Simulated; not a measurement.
Reactions of C2H7FSi, SMILES `FCC[SiH3]`.

Gas-phase electronic energies from the program, PBE0-D4/def2-TZVP geometries. CCSD(T)/CBS is the MP2 limit (def2-TZVPP, def2-QZVPP) plus CCSD(T) − MP2 in def2-TZVPP, frozen cores. This one scheme is used for every species. Functionals use def2-TZVPP. def2 core potentials past Kr. For Br, Ge, Te outer-core shells are correlated without core-valence functions, which leaves a few kJ/mol of doubt a bond. Scalar relativity is left out up to krypton. One conformer a species, not always the lowest. Close contacts that the SMILES don't draw, and that count in the energies: Al···F 1.96 Å in `FC[S][AlH][F]`.

```json
{"reaction": "`FCC[SiH3]` + `CB(O)S` → `CB(S)O[SiH3]` + `CCF`", "PBE-D4 (kJ/mol)": "-83"}
{"reaction": "`FCC[SiH3]` + `ClC[TeH]` → `[SiH3][Te]CCl` + `CCF`", "PBE-D4 (kJ/mol)": "-73"}
{"reaction": "`FCC[SiH3]` + `NCF` → `FCNC[SiH3]` + `CF`", "PBE-D4 (kJ/mol)": "48"}
{"reaction": "`FCC[SiH3]` + BH₃ → `BCC[SiH3]` + H–F", "PBE-D4 (kJ/mol)": "-85"}
{"reaction": "`FCC[SiH3]` + `[NH2][Al]([NH2])[OH]` → `[NH2][Al]([NH2])[O][SiH3]` + `CCF`", "PBE-D4 (kJ/mol)": "-111"}
{"reaction": "`FCC[SiH3]` + `N[SiH](F)Br` → `F[SiH](Br)N[SiH3]` + `CCF`", "PBE-D4 (kJ/mol)": "-57"}
{"reaction": "`FCC[SiH3]` + `[F][AlH][SH]` → `FC[S][AlH][F]` + `C[SiH3]`", "PBE-D4 (kJ/mol)": "-4"}
{"reaction": "`FCC[SiH3]` + `[NH2][Ge][OH]` → `[NH2][Ge][O][SiH3]` + `CCF`", "PBE-D4 (kJ/mol)": "-103"}
{"reaction": "`FCC[SiH3]` + `OB(O)[TeH]` → `OB(O)[Te][SiH3]` + `CCF`", "PBE-D4 (kJ/mol)": "-81"}
{"reaction": "`FCC[SiH3]` + HBr → `[SiH3]CCBr` + H–F", "PBE-D4 (kJ/mol)": "-29"}
```

(1) Give the CCSD(T)/CBS values in the same order. (Estimate.)

Largest T1 diagnostic: 0.014, for `[NH2][Ge][OH]`.

## Answers

(1) Computed: -96, -71, 49, -87, -124, -65, -6, -117, -79, -37 kJ/mol.

Wall times of runs on species here (2 to 13 atoms): PBE-D4/def2-TZVPP single point (25 runs), 0.2 to 3.9 s each on 2 to 4 threads; CCSD(T)/def2-QZVPP single point (7 runs), 0.75 s to 4.3 min each on 2 threads, plus one NVIDIA H100 GPU for 2 of the runs; PBE0-D4/def2-TZVP relaxation (25 runs), 0.76 to 77 s each on 2 to 4 threads; PBE0-D4/def2-TZVP vibrational analysis (23 runs), 1.2 s to 6.8 min each on 2 to 4 threads. They ran on various AMD EPYC and Arm Neoverse processors (where recorded). Some hosts and some GPUs were shared, and the program was a development build.
